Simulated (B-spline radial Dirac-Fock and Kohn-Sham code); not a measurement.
# Magnetic form factor of the 4d shell of Am⁵⁵⁺

System: the Am⁵⁵⁺ ion in the configuration [Kr] 4d4.

Model: relativistic Hartree-Fock (Dirac-Fock) wave functions, averaged over the configuration. Program: a radial B-spline solver. ⟨j_K⟩ is the integral of the 4d radial density with the spherical Bessel function j_K(4πsr), s = sin θ/λ.

```tsv
s (Å⁻¹)	⟨j0⟩	⟨j2⟩	⟨j4⟩
0	1.0000	0.0000	0.0000
0.05	0.9982	0.0007	0.0000
0.1	0.9927	0.0029	0.0000
0.15	0.9837	0.0065	0.0000
0.2	0.9711	0.0115	0.0000
0.25	0.9552	0.0178	0.0001
0.3	0.9361	0.0253	0.0002
0.35	0.9139	0.0339	0.0004
0.4	0.8889	0.0435	0.0007
0.45	0.8612	0.0540	0.0011
0.5	0.8312	0.0652	0.0017
0.6	0.7651	0.0893	0.0034
0.7	0.6929	0.1146	0.0059
0.8	0.6168	0.1398	0.0095
0.9	0.5393	0.1637	0.0144
1	0.4624	0.1854	0.0204
1.1	0.3882	0.2039	0.0277
1.2	0.3183	0.2186	0.0360
1.4	0.1967	0.2347	0.0553
1.6	0.1042	0.2330	0.0762
```

Radial moments of the shell: ⟨r²⟩ = 0.09916, ⟨r⁴⟩ = 0.01433, ⟨r⁶⟩ = 0.002701 in powers of bohr.

Values without a named source are computed, but for edge energies of neutral atoms, which are taken from tables.
